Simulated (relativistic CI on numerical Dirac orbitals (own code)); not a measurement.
**Radial parameters of Lv43+**

Computed by Dirac-Coulomb-Breit CI, separate exchange-only KLI orbitals for each configuration, model QED, unscaled Slater integrals (own radial code, finite nucleus).

Slater integrals F^k, G^k are unscaled and averaged over j, outside the closed core [Kr] 4d10 4f14; ζ comes from projecting the Hamiltonian with its Breit term on Σ l·s of the shell.

- 5s2 5p6 5d5: F^2(5d,5d) = 209750, F^4(5d,5d) = 145510, ζ(5d) = 158620 cm⁻¹; <r>(5d) = 0.4905, <r^2>(5d) = 0.2711 (bohr units).
- 5s2 5p6 5d4 5f: F^2(5d,5d) = 209740, F^4(5d,5d) = 145500, ζ(5d) = 158840, F^2(5d,5f) = 203180, F^4(5d,5f) = 139550, G^1(5d,5f) = 248390, G^3(5d,5f) = 161410, G^5(5d,5f) = 118930, ζ(5f) = 30628 cm⁻¹; <r>(5d) = 0.4905, <r^2>(5d) = 0.2711, <r>(5f) = 0.508, <r^2>(5f) = 0.2928 (bohr units).
- 5s2 5p5 5d6: ζ(5p) = 1.7127e+06, F^2(5d,5d) = 209820, F^4(5d,5d) = 145560, F^2(5p,5d) = 215050, G^1(5p,5d) = 259950, G^3(5p,5d) = 166890, ζ(5d) = 159230 cm⁻¹; <r>(5p) = 0.451, <r^2>(5p) = 0.229, <r>(5d) = 0.4903, <r^2>(5d) = 0.2709 (bohr units).

**Question.** Give the Racah parameters of the d shell in 5s2 5p6 5d5.

**Answer.** B = F²/49 − 5F⁴/441 = 2631 cm⁻¹ and C = 35F⁴/441 = 11548 cm⁻¹.

Averages of the first 10 configurations, taken without configuration mixing, which lowers the lowest level and can move excited configurations by several eV; other configurations of the list can lie among them:

| Configuration | Parity | States | Average energy above the lowest level (eV) |
| --- | --- | --- | --- |
| 5s2 5p6 5d5 | even | 252 | 100.3 |
| 5s2 5p6 5d4 5f | odd | 2940 | 356.9 |
| 5s2 5p5 5d6 | odd | 1260 | 426.3 |
| 5s2 5p6 5d3 5f 6s | odd | 3360 | 682.7 |
| 5s2 5p6 5d4 6p | odd | 1260 | 579.0 |
| 5s2 5p6 5d3 6s 6p | odd | 1440 | 905.1 |
| 5s2 5p6 5d3 6s2 | even | 120 | 753.7 |
| 5s2 5p6 5d2 5f 6s2 | odd | 630 | 1012.9 |
| 5s2 5p6 5d2 6s2 6p | odd | 270 | 1235.6 |
| 5p6 5d7 | even | 120 | 1441.0 |

The calculation behind this took 1.1 s on one thread of Arm Neoverse V2. The host was shared with other jobs.
